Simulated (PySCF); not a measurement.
These are ωB97X-D3(BJ)/def2-TZVP // PBE0-D3(BJ)/def2-SVP (PySCF) values and carry that method's errors. Gas-phase values, no solvent. One relaxed conformer stands for a flexible species; it need not be the lowest. Excitations are Tamm–Dancoff values on a coarser integration grid. The basis has no diffuse functions, so Rydberg states are missing or too high.

Reference species (SMILES): `c12-c(cc(B)c1)ccccc2` (neutral, multiplicity 1).

```yaml
HOMO: -7.80 eV
HOMO–LUMO gap: 6.79 eV
LUMO: -1.01 eV
T1 excitation (TDA): 1.70 eV
```

Changed species: `Bc1ccc2cccccc1-2`.

Q: Predict the effect on the HOMO, HOMO–LUMO gap, LUMO and T1 excitation (TDA).

A: the HOMO drops by 0.24 eV, to -8.04 eV; the HOMO–LUMO gap rises by 0.70 eV, to 7.49 eV; the LUMO rises by 0.46 eV, to -0.55 eV; the T1 excitation (TDA) rises by 0.65 eV, to 2.35 eV.
